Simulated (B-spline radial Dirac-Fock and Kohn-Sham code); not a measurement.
# The Hs atom: differential elastic cross section for electrons at 50 eV

Model: relativistic (Dirac) partial waves in the static field of the Dirac-Fock atom with Furness-McCarthy exchange, without polarisation or absorption potentials. Program: a B-spline atomic structure program. Below a few hundred eV the neglected polarisation potential matters, most of all at small angles.

```
θ (°)  dσ/dΩ (a₀²/sr)  Sherman function
    0            71.8             0.000
    1            71.6             0.000
    2            71.1             0.000
    3            70.3             0.001
    5            67.7             0.001
    7            64.0             0.002
   10            56.9             0.003
   15            43.0             0.009
   20            30.0             0.021
   25            20.0             0.044
   30            13.4             0.085
   40            7.25             0.197
   50            4.55             0.286
   60            2.27             0.355
   70           0.803             0.185
   80           0.629            -0.658
   90            1.11            -0.632
  100            1.32            -0.523
  110           0.954            -0.499
  120           0.410            -0.548
  130           0.124            -0.397
  140           0.192             0.101
  150           0.449             0.038
  160           0.718            -0.005
  170           0.909            -0.011
  180           0.978             0.000
```

Q: What integrated cross sections go with this distribution?

A: The total elastic cross section is 48.1 a₀², the first transport cross section 13.1 a₀² and the second, weighted with (3/2) sin²θ, 22.2 a₀². The mean deflection is ⟨1 − cos θ⟩ = 0.273, and 9.1 % of the collisions scatter beyond 90°.

On this grid of angles the cross section has minima near 80°, 130°, from interference among the few low partial waves with large phase shifts.

Phase shifts modulo π (rad) for κ = −1 to −5: -1.393, -1.198, -1.267, 0.858, 0.518.

Values without a named source are computed, but for edge energies of neutral atoms, which are taken from tables.
